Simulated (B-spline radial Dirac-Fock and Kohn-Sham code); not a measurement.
Level of theory: a relativistic independent-particle model: LDA orbitals of the hole state, radiative multipoles to third order, Auger rates from the Coulomb interaction with a continuum orbital, Dirac-Fock energies; a radial finite-basis atomic code. Free neutral atoms.

Question: Order these holes by fluorescence yield, smallest first.
A. I K (1s)
B. Re L2 (2p1/2)
C. Lu L3 (2p3/2)
D. Ge M4 (3d3/2)
E. Mt L3 (2p3/2)

Answer: D (1.30e-05), C (0.231), B (0.298), E (0.582), A (0.883).

Values without a named source are computed, but for edge energies of neutral atoms, which are taken from tables.
